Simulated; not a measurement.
`N[AsH][SiH3]` + `O[CH2][ZnH]` → `[SiH3]O[CH2][ZnH]` + `N[AsH2]` at 700 K and 1 bar (cleavage of the Si–As bond).

Computed with an electronic-structure code on PBE0-D4/def2-TZVP structures; ΔE is electronic, products minus reactants. CBS: MP2 limit from def2 TZ/QZ plus the TZ coupled-cluster correction, frozen cores. For As outer-core shells are correlated without core-valence functions, which leaves a few kJ/mol of doubt a bond. Scalar relativity is left out up to krypton. Each species was taken in one conformer, which may not be the lowest.

```csv
species,CCSD(T)/CBS energy (Eh),H − E (kJ/mol),S (J/(mol·K))
`N[AsH][SiH3]`,-2582.38925,224.0,429.4
`O[CH2][ZnH]`,-1893.96502,175.9,372.4
`[SiH3]O[CH2][ZnH]`,-2184.28160,239.7,466.7
`N[AsH2]`,-2292.09958,152.3,328.9
```

H − E and S are ideal-gas, rigid-rotor, harmonic terms from PBE0-D4/def2-TZVP, for one conformer and one mirror image of each species. 1 Eh = 2625.50 kJ/mol, R = 8.31446 J/(mol·K).

Problem. By hand: ΔE, ΔH, ΔS and ΔG.

Solution. ΔE = (-2184.28160) + (-2292.09958) − (-2582.38925) − (-1893.96502) = -0.02691 Eh = -70.7 kJ/mol. Δ(H − E) = 239.7 + 152.3 − 224.0 − 175.9 = -7.9, so ΔH = -78.6 kJ/mol. ΔS = 466.7 + 328.9 − 429.4 − 372.4 = -6.2 J/(mol·K). ΔG = -78.6 − 700 × (-6.2)/1000 = -74.3 kJ/mol.

Problem. By hand: the equilibrium constant, and the temperature at which ΔG would vanish if ΔH and ΔS stayed fixed.

Solution. log₁₀ K = −ΔG/(RT ln 10) = 5.5. ΔG = 0 at ΔH/ΔS = 12677 K, far beyond where these terms or the molecules hold.

The number of gas molecules stays the same, so ΔS is small and ΔH decides. A doubt of 5 kJ/mol in ΔE shifts log₁₀ K by 0.4 here. Other conformers and mirror images would add mixing entropy, several J/(mol·K) or more a flexible species. Modes under 60 cm⁻¹, often nearly free rotors, make the harmonic entropy too high. These are equilibria of isolated gas molecules and say nothing of rates. Largest T1 diagnostic: 0.014 (customary marks: 0.02 for closed shells, 0.045 for open ones).

Wall times of runs on species here (6 to 10 atoms): PBE0-D4/def2-TZVP relaxation (4 runs), 14 to 38 s each; PBE0-D4/def2-TZVP vibrational analysis (4 runs), 45 s to 2.5 min each. They ran on 2 to 4 threads of various Arm Neoverse and Intel Xeon processors (where recorded). Some hosts were shared with other jobs. The program was a development build.
